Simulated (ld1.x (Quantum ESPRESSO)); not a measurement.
## Th (Z = 90): ultrasoft pseudisation with LDA (PZ), scalar-relativistic reference atom.

ld1.x (Quantum ESPRESSO) 7.5 input, shortened:

```
&input
   title='Th', zed=90., rel=1, dft='PZ', iswitch=3,
   config='[Rn] 5f0 6d2 7s1 7p0'
 /
 &inputp
   pseudotype=3, tm=.true., lloc=-1, rcloc=2.30,
   nlcc=.false.,
   which_augfun='PSQ', rmatch_augfun_nc=.true.
 /
8
6S  1  0   2.00   0.00  2.45  3.05  0.0
7S  2  0   1.00   0.00  2.45  3.05  0.0
6P  2  1   6.00   0.00  2.85  3.60  0.0
7P  3  1   0.00   0.00  2.85  3.60  0.0
6D  3  2   2.00   0.00  2.75  3.05  0.0
6D  3  2   0.00   0.05  2.75  3.05  0.0
5F  4  3   0.00   0.00  1.10  1.45  0.0
5F  4  3   0.00  -0.35  1.10  1.45  0.0
 &test
   configts(1)='5f0 6s2 6p6 6d2 7s1 7p0'
 /
```

What the tests gave:

| Quantity | Value |
| --- | --- |
| Configuration tests | test run stopped at test 1 of 9 (negative rho) |
| Lowest eigenvalue of the overlap operator | -0.26 (p channel); it is negative, so in a basis up to 400 Ry S is not positive definite and the file is unfit for use |
| Density cutoff estimated by the generator | 487 Ry |

The ghost test of this file was not conclusive. Its overlap operator is not positive definite in a basis up to 400 Ry (lowest eigenvalue p -0.26), so the file is unfit for use: the generalised eigenproblem breaks down once the basis is large enough, and its test numbers describe a broken file.

Generation and tests took about 1.7 s on one core of a shared server CPU.
